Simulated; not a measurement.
Problem. Excited configurations of Rn I: one electron is placed in a higher orbital outside [Hg] 6p5. The ground configuration is [Rn]. All-electron calculation, Dirac Kohn-Sham, BLYP, spin-unpolarised, spherical densities, point nucleus; open shells fill j = l - 1/2 first. Program: a radial shooting solver on a logarithmic mesh with Libxc functionals. Excitation = E - E(ground); binding = E(ion) - E, where the ion is the core of charge +1; n* = 1/sqrt(2 binding) in atomic units, and the quantum defect is n - n*.

| outer orbital | excitation (eV) | binding (eV) | n* | quantum defect | eigenvalue (eV) | <r> (bohr) |
|---|---|---|---|---|---|---|
| 6d3/2 | 8.479 | 2.044 | 2.580 | 3.420 | -0.522 | 7.175 |
| 7p1/2 | 8.070 | 2.452 | 2.355 | 4.645 | -1.146 | 7.660 |
| 7f5/2 | 10.018 | 0.505 | 5.192 | 1.808 | -0.295 | 41.67 |

Estimate the row for 7s1/2.

Solution. excitation (eV) 6.657; binding (eV) 3.866; n* 1.876; quantum defect 5.124; eigenvalue (eV) -2.020; <r> (bohr) 5.700. The Delta-SCF ionisation energy is 10.522 eV (NIST Atomic Spectra Database: 10.749 eV, measured). Self-interaction in the functional shifts the binding energies and quantum defects, so they are the method's values and not measured ones. Spin polarisation and multiplet splitting are left out, so open shells lie too high by an amount that depends on their filling.

Beside tabulated values, note that spin-unpolarised runs miss the spin-polarisation part of the exchange energy of open shells.

Cost: 6 timed runs behind this needed 0.19 to 0.33 s of wall time each (median 0.21 s), on one thread (processor not recorded).
